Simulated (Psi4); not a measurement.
BiCl3, singlet, at a GFN2-xTB geometry (such geometries of metal compounds can be far from the true shape) (core potentials on Bi). Base run: Psi4 1.11 with PBE0/def2-TZVPD.

Input for Psi4:
```
memory 2 GB

molecule mol {
0 1
Bi   -0.004281   -0.000675    0.502838
Cl   -1.831625   -0.993022   -0.835331
Cl    0.065342    2.090491   -0.815044
Cl    1.787184   -1.094175   -0.804658
}

set {
  basis def2-tzvpd
  reference rks
}

energy('pbe0')
print_variables()
```

Each row names what was changed in the base input (with any setting that the change needs).

```csv
change,ΔE vs base (mEh),basis functions,orbitals kept,dipole (D),SCF cycles
base,0.000,194,194,4.45,9
s_tolerance = 1e-3 (with s_orthogonalization canonical),0.000,194,194,4.45,9
s_tolerance = 1e-4 (with s_orthogonalization canonical),0.000,194,194,4.45,9
s_orthogonalization = symmetric,0.000,194,194,4.45,9
s_tolerance = 1e-6 (with s_orthogonalization canonical),0.000,194,194,4.45,9
s_tolerance = 1e-2 (with s_orthogonalization canonical),…,194,…,…,9
s_orthogonalization = partialcholesky,0.000,194,194,4.45,9
puream = off,…,…,…,4.45,9
s_tolerance = 1e-5 (with s_orthogonalization canonical),0.000,194,194,4.45,9
```

### Question
Some entries are withheld; supply them.

### Answer

- s_tolerance = 1e-2 (with s_orthogonalization canonical), ΔE vs base (mEh): 130.0
- s_tolerance = 1e-2 (with s_orthogonalization canonical), orbitals kept: 187
- s_tolerance = 1e-2 (with s_orthogonalization canonical), dipole (D): 4.47
- puream = off, ΔE vs base (mEh): -3.797
- puream = off, basis functions: 222
- puream = off, orbitals kept: 222
